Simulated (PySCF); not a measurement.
Broadened absorption spectrum of CdCl2(NCMe)2

Species: CdCl2(NCMe)2, C4H6CdCl2N2 (singlet state).
Bonds: Cd1–Cl2, Cd1–Cl3, Cd1–N4, Cd1–N10, N4–C5, C5–C6, N10–C11, C11–C12. Hydrogens: H7, H8, H9 on C6; H13, H14, H15 on C12.

Method used: TDDFT B3LYP/def2-SVPD, vertical, gas phase, core orbitals frozen in the response, def2 core potentials past Kr (PySCF 2.14.0, density-fitted response routines). Geometry: PBE0-D3(BJ)/def2-SVP; no solvent, vibrations or thermal averaging. Spin–orbit coupling is left out. Note that the optimisation stopped short of convergence; the values belong to its last geometry.

Broadening: Gaussians 0.25 eV wide at half height, area fixed by f = 4.319×10⁻⁹ ∫ε dν̃. The width is an assumption, not a result. The curve ends short of the highest state used, and states not computed would add to its high-energy end.

E (eV), ε (L mol⁻¹ cm⁻¹) and a bar:
```
     4.65          1 
     4.69          5 
     4.73         15 
     4.77         42 
     4.81        103 
     4.86        268 #
     4.90        513 ##
     4.94        902 ####
     4.98       1481 #######
     5.02       2288 ##########
     5.06       3328 ###############
     5.10       4522 ####################
     5.14       5679 #########################
     5.18       6526 #############################
     5.22       6816 ##############################
     5.26       6436 ############################
     5.30       5473 ########################
     5.34       4172 ##################
     5.38       2840 ############
     5.42       1717 ########
     5.46        918 ####
     5.50        432 ##
     5.54        179 #
     5.58         65 
     5.62         20 
     5.66          6 
     5.70          1 
     5.74          1 
     5.79          2 
     5.83         10
```

Task: Locate the maxima and give the states behind the curve.

Result: 238 nm (5.22 eV), ε about 6800, made up of S3 (56%) and S4 (42%) (ε in L mol⁻¹ cm⁻¹; maxima over ε = 5, shares over 10%). At its high-energy end, 5.83 eV, the curve is still rising (ε about 9.6, from S5). The states used: S1 5.03 eV (f 0.0054); S2 5.04 eV (f 0.0022); S3 5.18 eV (f 0.037); S4 5.28 eV (f 0.031); S5 6.22 eV (f 0.067); S6 6.30 eV (f 0.0024); S7 6.36 eV (f 0.0074); S8 6.40 eV (f 0.0097); S9 6.41 eV (f 0.0013); S10 6.43 eV (f 0.024).

Task: What would ε be at 5.22 eV, the highest of these maxima, with half the width (0.125 eV)?

Result: About 9680 L mol⁻¹ cm⁻¹ against 6820, a factor of about 1.4; a lone state at its own centre would give exactly 2.

Task: Coming from long wavelengths, where does ε first pass 100 L mol⁻¹ cm⁻¹?

Result: At about 258 nm (4.81 eV), 0.22 eV below S1.

Task: Does any computed singlet lie in the visible range?

Result: No computed singlet lies in the visible range (380 to 750 nm); the lowest, at 247 nm, stands 1.77 eV above its violet end (3.26 eV).

The vertical ionisation energy (ΔSCF) is 9.74 eV, 3.32 eV above S10.

The TDDFT B3LYP/def2-SVPD run behind this (15 atoms in its input) took 6.5 min of wall time on one thread of Arm Neoverse V2, with a peak memory of 1.4 GiB. The host was shared with other jobs.
